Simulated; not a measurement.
Reactions of ClFHInSe, SMILES `[F][In]([Cl])[SeH]`.

Gas-phase electronic energies from the program, PBE0-D4/def2-TZVP geometries. CCSD(T)/CBS adds triple-zeta CCSD(T) − MP2 to the extrapolated MP2 energy (def2 sets, frozen cores). This one scheme is used for every species. def2 core potentials past Kr. For In, Se, Sn outer-core shells are correlated without core-valence functions, which leaves a few kJ/mol of doubt a bond. Scalar relativity is left out up to krypton. One conformer a species, not always the lowest. Close contacts that the SMILES don't draw, and that count in the energies: Se···Al 2.72 Å in `[OH][AlH][CH2][SeH]`.

Task: Order these by ΔE at CCSD(T)/CBS, lowest first. (An estimate is asked.)
A. `[F][In]([Cl])[SeH]` + `[CH3][AlH][OH]` → `[OH][AlH][CH2][SeH]` + `[F][InH][Cl]`
B. `[F][In]([Cl])[SeH]` + `O=C/C=C\O` → `[F][In-]1([Cl])[O]C=CC=[O+]1` + H₂Se
C. `[F][In]([Cl])[SeH]` + `[SeH][SiH2][SeH]` → `[SeH][SiH]([SeH])[SeH]` + `[F][InH][Cl]`
D. `[F][In]([Cl])[SeH]` + `C[SiH3]` → `[SiH3]C[SeH]` + `[F][InH][Cl]`
E. `[F][In]([Cl])[SeH]` + `[Cl][SnH2][Cl]` → `[Cl][SnH]([Cl])[SeH]` + `[F][InH][Cl]`

Result: B (-25.4 kJ/mol), E (+21.9 kJ/mol), C (+38.2 kJ/mol), A (+141.4 kJ/mol), D (+154.9 kJ/mol).

Largest T1 diagnostic: 0.018, for `O=C/C=C\O`.

Wall-clock times of runs on species here: PBE0-D4/def2-TZVP vibrational analysis (12 runs), 4.5 s to 2.4 min each. They ran on 2 to 4 threads of various AMD EPYC and Arm Neoverse processors (where recorded), plus one NVIDIA H100 GPU for one of the runs. Some shared hosts and GPUs; development build.
